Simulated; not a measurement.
The numbers below are computed, except where a source is named.
Spin polarisation of the 6d4 shell in Sg. Start: [Rn] 5f14 6d(up 2, down 2) 7s2; electrons of 6d are moved from spin down to spin up, other shells keep equal spins. Code: a radial shooting solver on a logarithmic mesh with Libxc functionals. Model: scalar-relativistic Kohn-Sham, PBEsol, spin-polarised, spherical densities, point nucleus.

| moment (Bohr magnetons) | E - E(0) (eV) | e(6d up) (eV) | e(6d down) (eV) | 7s down minus up (eV) |
|---|---|---|---|---|
| 0 | 0.000 | -3.688 | -3.688 | 0.000 |
| 1 | -0.126 | -3.922 | -3.416 | 0.444 |
| 2 | -0.507 | -4.118 | -3.102 | 0.894 |
| 3 | -1.144 | -4.275 | -2.742 | 1.355 |
| 4 | -2.040 | -4.388 | -2.331 | 1.832 |

At moment 4 the spin-polarisation energy is -2.040 eV and the 6d exchange splitting 2.056 eV, that is 0.514 eV per Bohr magneton; E = -I m^2/4 would give I = 0.510 eV.

Cost: 5 timed runs behind this needed 0.43 to 0.49 s of wall time each (median 0.44 s), on one thread (processor not recorded).
